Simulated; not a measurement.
The numbers below are computed, except where a source is named.
Sm XXXIII, configuration [Ar] 3d10 4s2. Level of theory: scalar-relativistic Kohn-Sham, TASK exchange with Perdew-Wang LDA correlation, spin-polarised, spherical densities, finite nucleus; meta-GGA in the generalised Kohn-Sham scheme; Fermi nuclear charge, rms radius 5.0819 fm (a radial shooting solver on a logarithmic mesh with Libxc functionals).

Normalised radial functions P(r) = r R(r), r in bohr:

```
   r/bohr * 3p, o 3d (the largest magnitude, 2.21, reaches the edge; | marks zero, & curves that meet)
 0.002131                             &
 0.002403                             &
 0.002709                             &
 0.003055                             &
 0.003444                             o*
 0.003883                             o*
 0.004413                             o*
 0.004976                             o*
  0.00561                             o*
 0.006326                             o*
 0.007132                             o *
 0.008042                             o *
 0.009067                             o  *
  0.01022                             o  *
  0.01153                             o   *
   0.0131                             o   *
  0.01477                             o    *
  0.01665                             o     *
  0.01878                             |o     *
  0.02117                             |o      *
  0.02387                             |o        *
  0.02691                             |o         *
  0.03035                             | o         *
  0.03421                             | o           *
  0.03889                             |  o           *
  0.04384                             |   o           *
  0.04943                             |     o         *
  0.05574                             |      o        *
  0.06284                             |        o     *
  0.07085                             |          o *
  0.07989                             |         *  o
  0.09007                             |     *         o
   0.1016                             |*                o
   0.1154                        *    |                    o
   0.1301                   *         |                      o
   0.1467             *               |                        o
   0.1654        *                    |                         o
   0.1865    *                        |                          o
   0.2103  *                          |                         o
   0.2371  *                          |                       o
   0.2674    *                        |                     o
   0.3015       *                     |                  o
   0.3426           *                 |              o
   0.3863               *             |          o
   0.4356                    *        |       o
   0.4911                       *     |    o
   0.5537                          *  |  o
   0.6243                           * | o
   0.7039                            *|o
   0.7936                             &
   0.8948                             &
    1.017                             &
    1.147                             &
    1.293                             &
    1.458                             &
    1.644                             &
```

3p: eigenvalue -2572.0 eV, 1 radial node at r = 0.104 bohr, <r> = 0.248 bohr, 90 % of the charge inside 0.370 bohr. 3d: eigenvalue -2227.9 eV, 0 radial nodes, <r> = 0.225 bohr, 90 % of the charge inside 0.348 bohr.

Timing: the calculation behind this took 0.21 s of wall time on one thread (processor not recorded).
